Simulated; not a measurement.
Reaction (redistribution): `O[SiH](F)[TeH]` + `C[O][SbH][SiH3]` → `O[SiH]([SiH3])[TeH]` + `C[O][SbH][F]`

Isolated molecules relaxed with PBE0-D4/def2-TZVP; ΔE leaves out vibrations. CCSD(T)/CBS is the MP2 limit (def2-TZVPP, def2-QZVPP) plus CCSD(T) − MP2 in def2-TZVPP, frozen cores. Functionals use def2-TZVPP. Elements past krypton have def2 core potentials. For Sb, Te outer-core shells are correlated without core-valence functions, which leaves a few kJ/mol of doubt a bond. Each species was taken in one conformer, which may not be the lowest.

`O[SiH](F)[TeH]`:

```xyz
7

O    -1.546    0.412    0.709
Si   -0.383   -0.317   -0.165
F    -0.268    0.293   -1.634
Te    1.822    0.029    0.938
H    -1.401    1.317    0.991
H    -0.802   -1.722   -0.303
H     2.578   -0.011   -0.536
```

`C[O][SbH][SiH3]`:

Cartesian coordinates in Å:
```
C 1.835 0.167 1.342
O 0.542 0.344 0.822
Sb 0.379 0.534 -1.143
Si -2.141 0.000 -1.014
H 2.257 -0.812 1.073
H 2.537 0.944 1.008
H 1.769 0.219 2.432
H 0.710 -1.119 -1.507
H -2.384 -1.182 -0.150
H -2.869 1.177 -0.473
H -2.635 -0.273 -2.392
```

`O[SiH]([SiH3])[TeH]`:

Z-matrix (Å, degrees):
```
Si
Si 1 2.341
Te 1 2.503 2 106.3
O 1 1.650 2 113.5 3 -125.5
H 1 1.483 2 112.8 3 115.2
H 2 1.489 1 108.6 3 56.8
H 2 1.486 1 109.5 3 -62.1
H 2 1.488 1 111.8 3 176.6
H 3 1.659 1 91.5 2 -32.6
H 4 0.959 1 117.2 2 74.7
```

`C[O][SbH][F]`:

```xyz
8

C     0.722   -0.769   -0.206
O     0.091   -0.406    1.005
Sb   -1.274    0.966    1.047
F    -0.251    2.346    0.189
H     1.336    0.047   -0.598
H     1.367   -1.627   -0.001
H    -0.009   -1.055   -0.973
H    -1.983    0.498   -0.462
```

```
        level  ΔE (kJ/mol)
 CAM-B3LYP-D4        101.4
       B2PLYP        105.0
        BHLYP        110.6
CCSD/def2-SVP        110.6
```

Task: What does CCSD(T)/CBS give? (An estimate is asked.)

Result: The calculation gave: +103.5 kJ/mol. The listed levels differ from it by -2.1, 1.5, 7.1, 7.1 kJ/mol.

Task: What do rigid-rotor, harmonic-oscillator terms from PBE0-D4/def2-TZVP frequencies (298.15 K, 1 bar) make of the CCSD(T)/CBS value? (An estimate is asked.)

Result: The calculation gave: ΔZPE = -1.3 kJ/mol, ΔH = +102.3 kJ/mol, ΔS = -4 J/(mol·K), ΔG = +103.6 kJ/mol. Modes under 50 cm⁻¹ make the entropy rough.

Largest T1 diagnostic among the species: 0.015.

At CCSD(T), def2-SVP lies +4.8 kJ/mol from the extrapolated value and def2-TZVPP +5.5 kJ/mol. From r2SCAN to r2SCAN0 (25 % exact exchange), in def2-TZVPP and without D4, ΔE moves by +9.0 kJ/mol.

CCSD(T)/CBS has its own doubt, a few kJ/mol and more with outer-core shells, so smaller differences from it don't rank the levels.

Wall-clock times of runs on species here (7 to 11 atoms): PBE0-D4/def2-TZVPP single point (4 runs), 1.9 to 3.5 s each; CAM-B3LYP-D4/def2-TZVPP single point (4 runs), 2.2 to 4 s each; CCSD(T)/def2-SVP single point (4 runs), 3 to 8 s each; MP2/def2-QZVPP single point (4 runs), 11 to 25 s each; PBE0-D4/def2-TZVP vibrational analysis (4 runs), 83 s to 2.7 min each; CCSD(T)/def2-TZVPP single point (4 runs), 42 s to 4.2 min each. They ran on 2 to 4 threads of Arm Neoverse V1 or Arm Neoverse V2 (where recorded). Some hosts were shared with other jobs. The program was a development build.
